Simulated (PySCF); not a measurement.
C9H27BO3Si3 with the pieces (SMILES) C[Si](C)(C)OB(O[Si](C)(C)C)O[Si](C)(C)C (charge 0, multiplicity 1), PBE-D3(BJ)/def2-SVP // PBE0-D3(BJ)/def2-SVP run with PySCF. The calculation was stopped at its time limit.

```python
import json, numpy as np
from pyscf import gto, dft
from fastk import lowrank_exchange
atoms = """
C     -2.479690    -1.706492    -1.795346
Si    -1.846437    -2.041958    -0.066585
C     -1.549004    -3.868954     0.203648
C     -3.002511    -1.343816     1.228695
O     -0.322685    -1.325441     0.109946
B     -0.001617    -0.002250     0.003923
O      1.291965     0.402382     0.171448
Si     2.646856    -0.550063     0.521203
C      2.385178    -1.394143     2.171171
C      4.073189     0.658103     0.594721
C      2.886971    -1.799916    -0.851075
O     -0.974409     0.916703    -0.269580
Si    -0.801111     2.590856    -0.452248
C     -0.147863     3.313914     1.145751
C     -2.526676     3.211766    -0.821799
C      0.362133     2.931027    -1.878546
H     -2.604900    -0.623636    -1.944327
H     -3.451024    -2.196577    -1.967724
H     -1.771989    -2.079105    -2.551958
H     -2.484303    -4.443282     0.111901
H     -0.834614    -4.262331    -0.535867
H     -1.134002    -4.053360     1.206513
H     -2.603698    -1.508330     2.241562
H     -3.122740    -0.260796     1.077195
H     -3.996159    -1.816047     1.173538
H      2.204338    -0.654194     2.966550
H      3.263380    -1.994082     2.457920
H      1.511575    -2.061103     2.115918
H      4.190999     1.181928    -0.366903
H      5.020814     0.144011     0.820099
H      3.903967     1.416812     1.374747
H      3.784592    -2.414773    -0.678654
H      3.000182    -1.298192    -1.824934
H      2.013420    -2.466854    -0.906438
H     -0.815736     3.073586     1.987776
H     -0.061064     4.410230     1.082632
H      0.847053     2.898278     1.365585
H     -2.536377     4.304314    -0.960934
H     -2.920977     2.748673    -1.739875
H     -3.214968     2.968021     0.002610
H      0.468353     4.012540    -2.058662
H      1.356849     2.515666    -1.657479
H     -0.007262     2.466487    -2.806214
"""
def scf(charge, spin, dm0=None):
    mol = gto.M(atom=atoms, basis='def2-svp', ecp={}, charge=charge, spin=spin, verbose=4, max_memory=11340)
    mf = dft.KS(mol, xc='pbe').density_fit(auxbasis="def2-universal-jkfit")
    mf.disp = 'd3bj'
    mf.grids.level = 3
    mf.conv_tol = 1e-8
    mf.max_cycle = 60
    mf.kernel(dm0)
    if not mf.converged:
        mf = mf.newton().run(mf.mo_coeff, mf.mo_occ).undo_soscf()
    return mf
mf = scf(0, 0)
lowrank_exchange(mf)  # same exchange matrices as the stock routine, built faster for response steps
e, occ = np.ravel(mf.mo_energy), np.ravel(mf.mo_occ)
ev = 27.211386245988
occupied, empty = np.sort(e[occ > 0]) * ev, np.sort(e[occ == 0]) * ev
print("highest occupied levels (eV):", np.round(occupied[-6:], 3))
print("lowest empty levels (eV):", np.round(empty[:6], 3))
res = dict(converged=bool(mf.converged), energy=mf.e_tot, dispersion=float(mf.get_dispersion()) if mf.do_disp() else 0.0, nlc=bool(mf.do_nlc()), nao=mf.mol.nao, cycles=mf.cycles,
           occupied=occupied[-8:].tolist(), empty=empty[:8].tolist(), dipole=mf.dip_moment().tolist(), s2=float(mf.spin_square()[0]),
           mulliken=mf.mulliken_pop(verbose=3)[1].tolist(), meta_lowdin=mf.mulliken_meta(verbose=3)[1].tolist())
mf.grids = dft.gen_grid.Grids(mf.mol).set(level=1).build()  # coarser grid for the response steps
res["stable_to_uks"] = bool(mf.stability(internal=False, external=True, return_status=True)[3])
for singlet, n in ((True, 6), (False, 3)):
    td = mf.TDA(); td.singlet = singlet; td.nstates = n; td.conv_tol = 1e-4; td.kernel(); td.analyze(verbose=3)
    res["singlets" if singlet else "triplets"] = dict(e=(td.e * ev).tolist(), converged=np.ravel(td.converged).tolist(), f=td.oscillator_strength().tolist() if singlet else None)
dm = mf.make_rdm1()
res["vertical"] = []
for charge, spin in [(1, 1), (-1, 1)]:
    ion = scf(charge, spin, np.array([dm / 2, dm / 2]) if dm.ndim == 2 else dm.sum(0))
    res["vertical"].append(dict(charge=charge, spin=spin, energy=ion.e_tot, converged=bool(ion.converged), s2=float(ion.spin_square()[0]), homo=float(np.ravel(ion.mo_energy)[np.ravel(ion.mo_occ) > 0].max() * ev)))
json.dump(res, open("result.json", "w"))
```

The last lines of the output:

```
direct_scf = False
number electrons alpha = 76  beta = 75
XC library pyscf.dft.libxc version 7.1.2
    S. Lehtola, C. Steigemann, M. J. T. Oliveira, and M. A. L. Marques,  SoftwareX 7, 1–5 (2018)
XC functionals = pbe
    J. P. Perdew, K. Burke, and M. Ernzerhof,  Phys. Rev. Lett. 77, 3865 (1996)
    J. P. Perdew, K. Burke, and M. Ernzerhof,  Phys. Rev. Lett. 78, 1396 (1997)
    J. P. Perdew, K. Burke, and M. Ernzerhof,  Phys. Rev. Lett. 77, 3865 (1996)
    J. P. Perdew, K. Burke, and M. Ernzerhof,  Phys. Rev. Lett. 78, 1396 (1997)
radial grids:
    Treutler-Ahlrichs [JCP 102, 346 (1995); DOI:10.1063/1.469408] (M4) radial grids

becke partition: Becke, JCP 88, 2547 (1988); DOI:10.1063/1.454033
grids dens level: 3
symmetrized grids: False
small_rho_cutoff = 0
******** <class 'pyscf.df.df_jk.DFUKS'> Newton solver flags ********
SCF tol = 1e-08
conv_tol_grad = None
max. SCF cycles = 60
direct_scf = False
max_cycle_inner = 12
max_stepsize = 0.05
ah_start_tol = 1e+09
ah_level_shift = 0
ah_conv_tol = 1e-12
ah_lindep = 1e-14
ah_start_cycle = 1
ah_max_cycle = 40
ah_grad_trust_region = 2.5
kf_interval = 4
kf_trust_region = 5
canonicalization = True
Set conv_tol_grad to 0.0001
  alpha nocc = 76  HOMO = -0.31364190641152  LUMO = -0.175808060433051
  beta  nocc = 75  HOMO = -0.319487150033253  LUMO = -0.312602975765406
  HOMO = -0.313641906412  LUMO = -0.312602975765  gap/eV = 0.02827
Initial guess E= -1476.29613892184  |g|= 0.253921
macro= 0  E= -1476.32870466156  delta_E= -0.0325657  |g|= 0.168512  3 KF 18 JK
macro= 1  E= -1476.34050523153  delta_E= -0.0118006  |g|= 0.169263  3 KF 18 JK
macro= 2  E= -1476.3525830095  delta_E= -0.0120778  |g|= 0.0337237  3 KF 14 JK
macro= 3  E= -1476.36055439134  delta_E= -0.00797138  |g|= 0.0852624  2 KF 8 JK
macro= 4  E= -1476.36261718596  delta_E= -0.00206279  |g|= 0.0360503  2 KF 8 JK
macro= 5  E= -1476.36336923174  delta_E= -0.000752046  |g|= 0.0125475  2 KF 15 JK
macro= 6  E= -1476.36797289569  delta_E= -0.00460366  |g|= 0.019102  4 KF 23 JK
macro= 7  E= -1476.37305075197  delta_E= -0.00507786  |g|= 0.0481821  3 KF 21 JK
macro= 8  E= -1476.3731798315  delta_E= -0.00012908  |g|= 0.0257981  3 KF 15 JK
macro= 9  E= -1476.37562990197  delta_E= -0.00245007  |g|= 0.0153261  4 KF 24 JK
macro= 10  E= -1476.37456948746  delta_E= 0.00106041  |g|= 0.00920114  3 KF 15 JK
macro= 11  E= -1476.37571267336  delta_E= -0.00114319  |g|= 0.00252057  4 KF 18 JK
macro= 12  E= -1476.37551896051  delta_E= 0.000193713  |g|= 0.00119557  4 KF 20 JK
```
